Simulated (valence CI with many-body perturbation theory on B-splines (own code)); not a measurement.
# E1 transitions of Ra⁷³⁺

Level of theory: valence CI with perturbative core correlation (CI+MBPT): five valence electrons over a frozen Dirac-Fock core [Ne], a basis of 9 s, 9 p, 8 d, 6 f, 3 g, 1 h functions for each j, with the one-electron correlation potential Σ1, the two-electron term Σ2, the three-electron term Σ3, Breit, model QED; selected CI, second order for the rest (own B-spline code, finite nucleus).

No measured spectrum was set against this ion. As an estimate, large intervals hold to a few tenths of a per cent, small ones and those within an open d or f shell to about a per cent. Among the levels kept, up to 620 cm⁻¹ of a level comes from second order outside the variational space, and about a tenth of that is noise between levels of different J, which matters for small intervals.

Lines 1 to 50 of 205 in falling wavelength, among levels below 13418 × 10³ cm⁻¹, chosen from the strongest by gf and those to the six lowest levels. Wavelengths and rates use the calculated energies. Electric multipoles are in the length gauge, E1 and E2 with the static RPA response of the core. Weak lines are less certain than strong ones. Lines between different terms over intervals too small for the method are left out, as are lines whose strength nearly cancels. The highest levels of a list are the least certain.

Levels are named by their leading jj configuration (3d3/2^4 stands for four electrons in 3d with j = 3/2), which in mixed levels can hold well under half, so a name can repeat and another be missing. Letters in brackets count levels of one name in rising energy.

| λ vac (nm) | Upper | Lower | A (s⁻¹) | S (a.u.) |
| --- | --- | --- | --- | --- |
| 7.743 | (3s 3p1/2^2 3p3/2 3d3/2) J=5/2 [a] | (3s^2 3p1/2 3p3/2 3d3/2) J=3/2 [b] | 2.91e+09 | 4.00e-03 |
| 7.062 | (3s 3p1/2^2 3d3/2^2) J=5/2 | (3s^2 3p1/2 3d3/2^2) J=3/2 | 1.07e+10 | 1.12e-02 |
| 6.419 | (3s 3p1/2^2 3p3/2 3d3/2) J=7/2 | (3s^2 3p1/2 3p3/2 3d3/2) J=5/2 [b] | 1.40e+10 | 1.46e-02 |
| 6.351 | (3s 3p1/2^2 3p3/2 3d3/2) J=3/2 [b] | (3s^2 3p1/2 3p3/2 3d3/2) J=3/2 [b] | 7.23e+09 | 3.66e-03 |
| 5.740 | (3s 3p1/2^2 3p3/2 3d5/2) J=7/2 [a] | (3s^2 3p1/2 3p3/2 3d5/2) J=7/2 [b] | 1.24e+10 | 9.29e-03 |
| 5.737 | (3s 3p1/2^2 3p3/2 3d3/2) J=1/2 [b] | (3s^2 3p1/2 3p3/2 3d3/2) J=1/2 [b] | 1.68e+10 | 3.12e-03 |
| 5.726 | (3s 3p1/2^2 3p3/2 3d5/2) J=9/2 | (3s^2 3p1/2 3p3/2 3d5/2) J=9/2 | 1.91e+10 | 1.77e-02 |
| 5.689 | (3s 3p1/2^2 3p3/2 3d3/2) J=5/2 [a] | (3s^2 3p1/2 3p3/2 3d3/2) J=7/2 | 4.09e+09 | 2.23e-03 |
| 5.664 | (3s 3p1/2^2 3p3/2^2) J=5/2 | (3s^2 3p1/2 3p3/2^2) J=5/2 | 1.70e+10 | 9.15e-03 |
| 5.639 | (3s 3p1/2^2 3p3/2 3d5/2) J=7/2 [a] | (3s^2 3p1/2 3p3/2 3d5/2) J=5/2 [b] | 1.88e+10 | 1.33e-02 |
| 5.623 | (3s 3p1/2^2 3d3/2^2) J=3/2 | (3s^2 3p1/2 3d3/2^2) J=5/2 | 1.56e+10 | 5.49e-03 |
| 5.551 | (3s 3p1/2^2 3p3/2 3d3/2) J=5/2 [b] | (3s^2 3p1/2 3p3/2 3d3/2) J=5/2 [b] | 5.92e+09 | 3.00e-03 |
| 5.418 | (3s 3p1/2^2 3p3/2 3d3/2) J=3/2 [a] | (3s^2 3p1/2 3p3/2 3d3/2) J=3/2 [a] | 1.28e+10 | 4.01e-03 |
| 5.346 | (3s 3p1/2^2 3p3/2^2) J=3/2 | (3s^2 3p1/2 3p3/2^2) J=1/2 | 2.56e+07 | 7.73e-06 |
| 5.344 | (3s 3p1/2^2 3p3/2 3d3/2) J=7/2 | (3s^2 3p1/2 3p3/2 3d3/2) J=7/2 | 2.68e+10 | 1.62e-02 |
| 5.343 | (3s 3p1/2^2 3p3/2 3d5/2) J=9/2 | (3s^2 3p1/2 3p3/2 3d5/2) J=7/2 [a] | 4.35e+10 | 3.28e-02 |
| 5.336 | (3s 3p1/2^2 3p3/2 3d3/2) J=1/2 [a] | (3s^2 3p1/2 3p3/2 3d3/2) J=3/2 [a] | 2.05e+10 | 3.07e-03 |
| 5.327 | (3s 3p1/2^2 3p3/2 3d5/2) J=5/2 [a] | (3s^2 3p1/2 3p3/2 3d5/2) J=5/2 [a] | 2.77e+10 | 1.24e-02 |
| 5.326 | (3s 3p1/2^2 3p3/2 3d3/2) J=5/2 [a] | (3s^2 3p1/2 3p3/2 3d3/2) J=5/2 [a] | 2.62e+10 | 1.17e-02 |
| 5.324 | (3s 3p1/2^2 3p3/2^2) J=5/2 | (3s^2 3p1/2 3p3/2^2) J=3/2 | 2.80e+10 | 1.25e-02 |
| 5.311 | (3s 3p1/2^2 3d3/2^2) J=5/2 | (3s^2 3p1/2 3d3/2^2) J=5/2 | 2.93e+10 | 1.30e-02 |
| 5.304 | (3s 3p1/2^2 3p3/2 3d3/2) J=1/2 [a] | (3s^2 3p1/2 3p3/2 3d3/2) J=1/2 [a] | 2.65e+10 | 3.91e-03 |
| 5.273 | (3s 3p1/2^2 3p3/2 3d3/2) J=3/2 [a] | (3s^2 3p1/2 3p3/2 3d3/2) J=5/2 [a] | 2.27e+10 | 6.56e-03 |
| 5.271 | (3s 3p1/2^2 3p3/2 3d5/2) J=7/2 [b] | (3s^2 3p1/2 3p3/2 3d5/2) J=7/2 [b] | 7.20e+09 | 4.16e-03 |
| 5.232 | (3s 3p1/2^2 3p3/2 3d5/2) J=5/2 [a] | (3s^2 3p1/2 3p3/2 3d5/2) J=3/2 [a] | 3.95e+10 | 1.68e-02 |
| 5.230 | (3s^2 3p1/2 3d3/2^2) J=5/2 | (3s^2 3p1/2 3p3/2 3d3/2) J=3/2 [b] | 5.68e+09 | 2.41e-03 |
| 5.209 | (3s 3p1/2^2 3p3/2^2) J=1/2 | (3s^2 3p1/2 3p3/2^2) J=1/2 | 5.53e+10 | 7.71e-03 |
| 5.203 | (3s 3p1/2^2 3p3/2 3d5/2) J=1/2 | (3s^2 3p1/2 3p3/2 3d5/2) J=3/2 [b] | 5.18e+10 | 7.20e-03 |
| 5.187 | (3s 3p1/2^2 3p3/2 3d5/2) J=7/2 [b] | (3s^2 3p1/2 3p3/2 3d5/2) J=5/2 [b] | 1.64e+10 | 9.04e-03 |
| 5.155 | (3s 3p1/2^2 3p3/2 3d5/2) J=3/2 [b] | (3s^2 3p1/2 3p3/2 3d5/2) J=1/2 | 3.52e+10 | 9.51e-03 |
| 5.071 | (3s 3p1/2^2 3p3/2 3d5/2) J=3/2 [b] | (3s^2 3p1/2 3p3/2 3d5/2) J=3/2 [b] | 4.55e+10 | 1.17e-02 |
| 5.037 | (3s 3p1/2^2 3p3/2 3d5/2) J=3/2 [a] | (3s^2 3p1/2 3p3/2 3d5/2) J=5/2 [a] | 4.89e+10 | 1.23e-02 |
| 5.022 | (3s 3p1/2^2 3p3/2 3d3/2) J=7/2 | (3s^2 3p1/2 3p3/2 3d3/2) J=5/2 [a] | 7.12e+09 | 3.56e-03 |
| 5.020 | (3s 3p1/2^2 3p3/2 3d5/2) J=7/2 [a] | (3s^2 3p1/2 3p3/2 3d5/2) J=9/2 | 1.51e+10 | 7.55e-03 |
| 4.952 | (3s 3p1/2^2 3p3/2 3d5/2) J=3/2 [a] | (3s^2 3p1/2 3p3/2 3d5/2) J=3/2 [a] | 1.40e+10 | 3.36e-03 |
| 4.947 | (3s 3p1/2^2 3p3/2 3d3/2) J=5/2 [a] | (3s 3p1/2^2 3p3/2^2) J=3/2 | 2.04e+10 | 7.31e-03 |
| 4.932 | (3s 3p1/2^2 3p3/2^2) J=3/2 | (3s^2 3p1/2 3p3/2^2) J=5/2 | 4.45e+10 | 1.05e-02 |
| 4.925 | (3s 3p1/2^2 3p3/2 3d5/2) J=5/2 [b] | (3s^2 3p1/2 3p3/2 3d5/2) J=7/2 [b] | 5.06e+10 | 1.79e-02 |
| 4.902 | (3s 3p1/2^2 3p3/2 3d3/2) J=3/2 [a] | (3s 3p1/2^2 3p3/2^2) J=3/2 | 1.29e+10 | 3.00e-03 |
| 4.898 | (3s 3p1/2^2 3d3/2^2) J=3/2 | (3s 3p1/2^2 3p3/2 3d3/2) J=5/2 [b] | 6.33e+10 | 1.47e-02 |
| 4.870 | (3s^2 3p1/2 3p3/2 3d3/2) J=1/2 [a] | (3s^2 3p1/2 3p3/2^2) J=1/2 | 1.03e+10 | 1.17e-03 |
| 4.851 | (3s 3p1/2^2 3p3/2 3d5/2) J=5/2 [b] | (3s^2 3p1/2 3p3/2 3d5/2) J=5/2 [b] | 2.69e+10 | 9.09e-03 |
| 4.843 | (3s^2 3p1/2 3d3/2^2) J=5/2 | (3s^2 3p1/2 3p3/2 3d3/2) J=5/2 [b] | 2.06e+10 | 6.94e-03 |
| 4.843 | (3s^2 3p1/2 3p3/2 3d3/2) J=3/2 [a] | (3s^2 3p1/2 3p3/2^2) J=1/2 | 4.76e+09 | 1.07e-03 |
| 4.747 | (3s^2 3p1/2 3d3/2 3d5/2) J=7/2 [a] | (3s^2 3p1/2 3p3/2 3d5/2) J=7/2 [b] | 1.04e+10 | 4.41e-03 |
| 4.739 | (3s 3p1/2^2 3p3/2 3d3/2) J=3/2 [b] | (3s^2 3p1/2 3p3/2 3d3/2) J=3/2 [a] | 2.06e+10 | 4.33e-03 |
| 4.728 | (3s 3p1/2^2 3p3/2 3d3/2) J=5/2 [b] | (3s^2 3p1/2 3p3/2 3d3/2) J=7/2 | 7.25e+10 | 2.27e-02 |
| 4.724 | (3s 3p1/2^2 3p3/2 3d5/2) J=7/2 [a] | (3s^2 3p1/2 3p3/2 3d5/2) J=7/2 [a] | 7.38e+09 | 3.07e-03 |
| 4.714 | (3s 3p1/2^2 3p3/2 3d3/2) J=3/2 [b] | (3s^2 3p1/2 3p3/2 3d3/2) J=1/2 [a] | 1.90e+10 | 3.92e-03 |
| 4.678 | (3s^2 3p1/2 3d3/2 3d5/2) J=7/2 [a] | (3s^2 3p1/2 3p3/2 3d5/2) J=5/2 [b] | 5.26e+09 | 2.13e-03 |

Run time: the calculation behind this needed 5.6 min (wall time) on one thread of AMD EPYC 7R43 (Zen 3). The host was shared, so the time is rough.
